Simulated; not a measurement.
Reactions of C2H4BFOSe, SMILES `BCOC(F)=[Se]`.

Isolated molecules relaxed with PBE0-D4/def2-TZVP; ΔE leaves out vibrations. CCSD(T)/CBS is the MP2 limit (def2-TZVPP, def2-QZVPP) plus CCSD(T) − MP2 in def2-TZVPP, frozen cores. This one scheme is used for every species, atoms too. No spin–orbit coupling; open shells (•) take unrestricted orbitals. Spin–orbit coupling would lower the free atoms: a little for B, C, F, O; clearly for Se. For Se outer-core shells are correlated without core-valence functions, so the limit isn't a true one: a few kJ/mol of doubt a bond, and 10 to 20 or more in all where bonds break to atoms. Scalar relativity is left out up to krypton. Each species was taken in one conformer, which may not be the lowest. Close contacts that the SMILES don't draw, and that count in the energies: O···B 1.68 Å in `BCO`.

**Question.** Order these by ΔE at CCSD(T)/CBS, lowest first. (Best estimate.)
A. `BCOC(F)=[Se]` → B• + 2 C• + F• + 4 H• + O• + Se•
B. `BCOC(F)=[Se]` + H₂S → `FC(S)=[Se]` + `BCO`
C. `BCOC(F)=[Se]` → `B[C@@H]1O[C@@]1(F)[SeH]`
D. `BCOC(F)=[Se]` + H₂O → `OC(F)=[Se]` + `BCO`
E. `BCOC(F)=[Se]` + `N=C[SeH]` → `BC/N=C/[SeH]` + `OC(F)=[Se]`
F. `BCOC(F)=[Se]` + `C[SiH2]N` → `BCN[SiH2]C` + `OC(F)=[Se]`

**Answer.** E (-0.18 eV), F (+0.06 eV), D (+0.27 eV), B (+0.42 eV), C (+0.79 eV), A (+38.71 eV).

Largest T1 diagnostic: 0.016, for `FC(S)=[Se]`.

Wall times of runs on species here (3 to 15 atoms): PBE0-D4/def2-TZVPP single point (11 runs), 0.2 to 5.5 s each; PBE0-D4/def2-TZVP relaxation (11 runs), 0.6 s to 2.6 min each; MP2/def2-QZVPP single point (9 runs), 9 to 38 s each; CCSD(T)/def2-TZVPP single point (11 runs), 0.3 s to 18 min each. They ran on 2 to 4 threads of various Arm Neoverse processors (where recorded). Some hosts were shared with other jobs. The program was a development build.
